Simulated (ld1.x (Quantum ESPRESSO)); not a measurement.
# Configuration tests for Hf (Z = 72) (TM)

* Element: Hf
* Generator: ld1.x (Quantum ESPRESSO) 7.5
* Type: norm-conserving Troullier–Martins (Kleinman–Bylander form)
* Functional: LDA (PZ)
* Relativity: scalar-relativistic
* Frozen core: [Kr] 4d10 4f14 5s2
* Valence charge: 10
* Reference configuration: 5p6 5d2.5 6s1.5 6p0
* Partial waves: 5p (bound): rc 1.80 bohr; 5d (bound): rc 3.20 bohr; 6s (bound): rc 2.25 bohr
* Local potential: the s channel
* Core correction: none

Energies are relative to the spin-unpolarised reference configuration 5p6 5d2.5 6s1.5 6p0; without spin polarisation the order of configurations can differ from experiment. Spin-polarised rows fill each open shell by Hund’s rule, majority spin first.

| valence configuration | charge | ΔE all-electron (eV) | error AE − PS (meV) |
| --- | --- | --- | --- |
| 5p6 5d2 6s2 6p0 | 0 | -1.248 | +2.9 |
| 5p6 5d2 6s1 6p0 | +1 | 6.950 | +0.3 |
| 5p6 5d2 6s0 6p0 | +2 | 21.453 | -12 |
| 5p6 5d3 6s1 6p0 | 0 | 1.338 | -1.5 |
| 5p6 5d2 6s0 6p1 | +1 | 11.745 | -650 |
| 5p6 5d2 6s1 6p1 | 0 | 2.665 | -377 |
| 5p6 5d2 6s1.5 6p0 | +0.5 | 2.101 | +1.7 |
| 5p6 5d2.5 6s1.5 6p0 (spin-polarised) | 0 | -0.920 | +133 |
| 5p6 5d2 6s2 6p0 (spin-polarised) | 0 | -1.689 | +84 |

The run behind this took 2.8 s on one thread (processor not recorded).
